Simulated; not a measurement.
Q: Species: Es33+. Configuration: [Kr] 4d10 4f14 5s2 5p3 6s1 (not the ground configuration). Calculated with a radial shooting solver on a logarithmic mesh with Libxc functionals: scalar-relativistic Kohn-Sham, PBE, spin-polarised, spherical densities, finite nucleus; open shells are filled with parallel spins first (spin-orbit coupling, left out, can overturn this in heavy ions); Fermi nuclear charge, rms radius 5.85 fm (estimated from 0.836 A^(1/3) + 0.57 fm). Some entries of the table are withheld. Estimate them.

orbital  occ.  eigenvalue (eV)  <r> (bohr)
1s up       1        -140035.0     0.01220
1s down     1        -140033.6     0.01220
2s up       1        -27788.58     0.05114
2s down     1        -27787.78     0.05114
2p up       3        -22644.27     0.04871
2p down     3        -22643.16     0.04871
3s up       1        -7927.402      0.1320
3s down     1        -7926.476      0.1320
3p up       3        -6521.403      0.1379
3p down     3        -6520.414      0.1379
3d up       5        -5439.314      0.1259
3d down     5        -5438.350      0.1259
4s up       1        -2817.146      0.2820
4s down     1        -2815.566      0.2820
4p up       3        -2354.179      0.3059
4p down     3        -2352.446      0.3057
4d up       5        -1938.646      0.3141
4d down     5        -1936.683      0.3138
4f up       7              (1)      0.3006
4f down     7              (2)      0.3000
5s up       1              (3)      0.5399
5s down     1              (4)      0.5388
5p up       3        -1156.992         (5)
5p down     0        -1147.603         (6)
6s up       1        -777.4693      0.8938
6s down     0        -770.0235      0.8937

A: 
(1) 4f up eigenvalue (eV): -1519.941
(2) 4f down eigenvalue (eV): -1517.961
(3) 5s up eigenvalue (eV): -1326.842
(4) 5s down eigenvalue (eV): -1318.133
(5) 5p up <r> (bohr): 0.5890
(6) 5p down <r> (bohr): 0.5885

Cost: the calculation behind this took 0.26 s on one thread (processor not recorded).
